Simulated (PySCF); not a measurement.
Ligand series L-Au-X. Gas-phase values, no solvent. One relaxed conformer stands for each flexible species; it need not be the lowest. Multiplicities are imposed; where one is given, others were not computed.

Method: TPSSh-D3(BJ)/def2-TZVP // PBE-D3(BJ)/def2-SVP (PySCF 2.14.0). 

```csv
species,coordination number,charge on the central atom (Mulliken) (e)
"L = CO, X = OH ([Au(CO)(OH)])",2,(withheld)
"L = H2O, X = F ([Au(H2O)(F)])",2,(withheld)
"L = H2O, X = Cl",2,(withheld)
"L = H2O, X = OH",2,0.16
"L = CNH, X = CH3",2,0.16
"L = CNH, X = OH ([Au(CNH)(OH)])",2,0.30
```

Question: Complete the blanks.

Answer: 
- L = CO, X = OH ([Au(CO)(OH)]), charge on the central atom (Mulliken) (e): 0.36
- L = H2O, X = F ([Au(H2O)(F)]), charge on the central atom (Mulliken) (e): 0.29
- L = H2O, X = Cl, charge on the central atom (Mulliken) (e): 0.22
